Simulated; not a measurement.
`C[Se][BH][GeH3]` + HCl → `C[Se]BCl` + GeH₄ at 600 K and 1 bar (cleavage of the B–Ge bond).

Gas-phase electronic energies from the program, PBE0-D4/def2-TZVP geometries. CCSD(T)/CBS is the MP2 limit (def2-TZVPP, def2-QZVPP) plus CCSD(T) − MP2 in def2-TZVPP, frozen cores. This one scheme is used for every species. For Ge, Se outer-core shells are correlated without core-valence functions, which leaves a few kJ/mol of doubt a bond. Scalar relativity is left out up to krypton. Each species was taken in one conformer, which may not be the lowest.

| species | CCSD(T)/CBS energy (Eh) | H − E (kJ/mol) | S (J/(mol·K)) |
| --- | --- | --- | --- |
| `C[Se][BH][GeH3]` | -4543.88078 | 259.3 | 472.7 |
| HCl | -460.38127 | 35.4 | 207.2 |
| `C[Se]BCl` | -2925.79549 | 185.9 | 408.6 |
| GeH₄ | -2078.49493 | 105.8 | 256.4 |

H − E and S are ideal-gas, rigid-rotor, harmonic terms from PBE0-D4/def2-TZVP, for one conformer and one mirror image of each species. 1 Eh = 2625.50 kJ/mol, R = 8.31446 J/(mol·K).

Question: By hand: ΔE, ΔH, ΔS and ΔG.

Answer: ΔE = (-2925.79549) + (-2078.49493) − (-4543.88078) − (-460.38127) = -0.02837 Eh = -74.5 kJ/mol. Δ(H − E) = 185.9 + 105.8 − 259.3 − 35.4 = -3.0, so ΔH = -77.5 kJ/mol. ΔS = 408.6 + 256.4 − 472.7 − 207.2 = -14.9 J/(mol·K). ΔG = -77.5 − 600 × (-14.9)/1000 = -68.6 kJ/mol.

Question: By hand: the equilibrium constant, and the temperature at which ΔG would vanish if ΔH and ΔS stayed fixed.

Answer: log₁₀ K = −ΔG/(RT ln 10) = 6.0. ΔG = 0 at ΔH/ΔS = 5201 K, far beyond where these terms or the molecules hold.

The number of gas molecules stays the same, so ΔS is small and ΔH decides. A doubt of 5 kJ/mol in ΔE shifts log₁₀ K by 0.4 here. Other conformers and mirror images would add mixing entropy, several J/(mol·K) or more a flexible species. These are equilibria of isolated gas molecules and say nothing of rates. Largest T1 diagnostic: 0.013 (customary marks: 0.02 for closed shells, 0.045 for open ones).

Wall times of runs on species here (2 to 11 atoms): PBE0-D4/def2-TZVPP single point (4 runs), 0.2 to 5.5 s each on 2 to 4 threads; CCSD(T)/def2-QZVPP single point (2 runs), 0.95 to 33 s each on 2 threads; MP2/def2-QZVPP single point (2 runs), 14 to 43 s each on 4 threads; CCSD(T)/def2-TZVPP single point (4 runs), 0.25 s to 5.4 min each on 2 to 4 threads; PBE0-D4/def2-TZVP relaxation (4 runs), 0.65 s to 2.5 min each on 2 to 4 threads; PBE0-D4/def2-TZVP vibrational analysis (4 runs), 1.5 s to 3.7 min each on 2 to 4 threads. The processor was Arm Neoverse V1 (where recorded). Some hosts were shared, and the program was a development build.
